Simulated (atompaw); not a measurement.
PBE PAW (atompaw) dataset for S (Z = 16), scalar-relativistic all-electron reference.

- Element: S (Z = 16)
- Generator: atompaw 4.2.0.5
- Type: PAW
- Functional: PBE
- Relativity: scalar-relativistic
- Frozen core: [Ne]
- Valence charge: 6
- Reference configuration: 3s2 3p4
- Partial waves: 3s (bound): rc 1.65 bohr; 3s channel at 2.2 Ry: rc 1.65 bohr; 3p (bound): rc 1.65 bohr; 3p channel at 0.05 Ry: rc 1.65 bohr; 3d channel at 0.5 Ry: rc 1.65 bohr
- Local potential: vpsmatchnc scheme with l = 3 at -0.5 Ry, radius 1.40 bohr
- Core correction: smooth core density matched at 1.30 bohr
- Augmentation charge: besselshape compensation charge, radius 1.60 bohr; PAW radius 1.65 bohr; waves and projectors: custom polynom2 7 10 vanderbiltortho

All-electron outer shells of the reference configuration (PBE, scalar-relativistic, ld1.x):

```json
{"shell": "2s", "level (eV)": "-211.71", "outermost node (bohr)": "0.13", "outermost maximum (bohr)": "0.39"}
{"shell": "2p", "level (eV)": "-156.51", "outermost node (bohr)": "–", "outermost maximum (bohr)": "0.33"}
{"shell": "3s", "level (eV)": "-17.26", "outermost node (bohr)": "0.60", "outermost maximum (bohr)": "1.40"}
{"shell": "3p", "level (eV)": "-7.01", "outermost node (bohr)": "0.58", "outermost maximum (bohr)": "1.61"}
```

(1) Does the generator finish with these settings?

## Answers

(1) No. atompaw 4.2.0.5 stopped with "atompaw: The overlap operator has at least one negative eigenvalue!": the overlap operator built from these waves and projectors is not positive definite.

The atompaw run behind this lasted 1.1 s of wall time on one thread (processor not recorded).
